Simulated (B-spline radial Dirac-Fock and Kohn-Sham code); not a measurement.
## Db⁺: photoemission with Ga Kα (9251.7 eV) photons

System: Db⁺, 1s2 2s2 2p6 3s2 3p6 3d10 4s2 4p6 4d10 4f14 5s2 5p6 5d10 5f14 6s2 6p6 6d2 7s2 (predicted ground configuration).

The computed values come from a radial B-spline solver: the independent-particle Dirac-Slater model, thresholds from Dirac-Fock. The asymmetry parameter β is from the dipole term alone. Kinetic energies are from the vacuum level. Open shells are spread statistically over j, without multiplet splitting.

```tsv
subshell	electrons	binding (eV)	kinetic (eV)	σ (kb)	β
M1 (3s)	2	8471.9	779.8	6.01	1.42
M2 (3p1/2)	2	8003.1	1248.6	8.96	1.15
M3 (3p3/2)	4	6209.5	3042.2	24.0	1.36
M4 (3d3/2)	4	5496.2	3755.5	26.9	1.16
M5 (3d5/2)	6	5169.3	4082.4	?	?
N1 (4s)	2	2371.4	6880.3	2.23	1.57
N2 (4p1/2)	2	2150.2	7101.5	3.03	1.67
N3 (4p3/2)	4	1648.9	7602.8	6.68	1.67
N4 (4d3/2)	4	1305.6	7946.1	5.73	1.43
N5 (4d5/2)	6	1219.4	8032.3	7.25	1.34
N6 (4f5/2)	6	766.4	8485.3	1.75	0.97
N7 (4f7/2)	8	742.5	8509.2	2.08	0.92
O1 (5s)	2	589.2	8662.5	0.683	1.60
O2 (5p1/2)	2	493.6	8758.1	0.869	1.71
O3 (5p3/2)	4	360.7	8891.0	1.78	1.71
O4 (5d3/2)	4	220.3	9031.4	1.29	1.47
O5 (5d5/2)	6	200.6	9051.1	1.61	1.34
O6 (5f5/2)	6	39.62	9212.1	0.276	0.97
O7 (5f7/2)	8	36.38	9215.3	0.321	0.91
P1 (6s)	2	103.4	9148.3	0.150	1.61
P2 (6p1/2)	2	70.55	9181.1	0.164	1.72
P3 (6p3/2)	4	46.69	9205.0	0.288	1.72
P4 (6d3/2)	0.8	14.68	9237.0	0.0215	1.48
P5 (6d5/2)	1.2	13.74	9238.0	0.0249	1.34
Q1 (7s)	2	14.96	9236.7	0.0196	1.61
```

**Question.** What are σ and β for M5 (3d5/2)?

**Answer.** σ = 34.0 kb, the largest of all subshells and 25 % of the total, and β = 1.24.
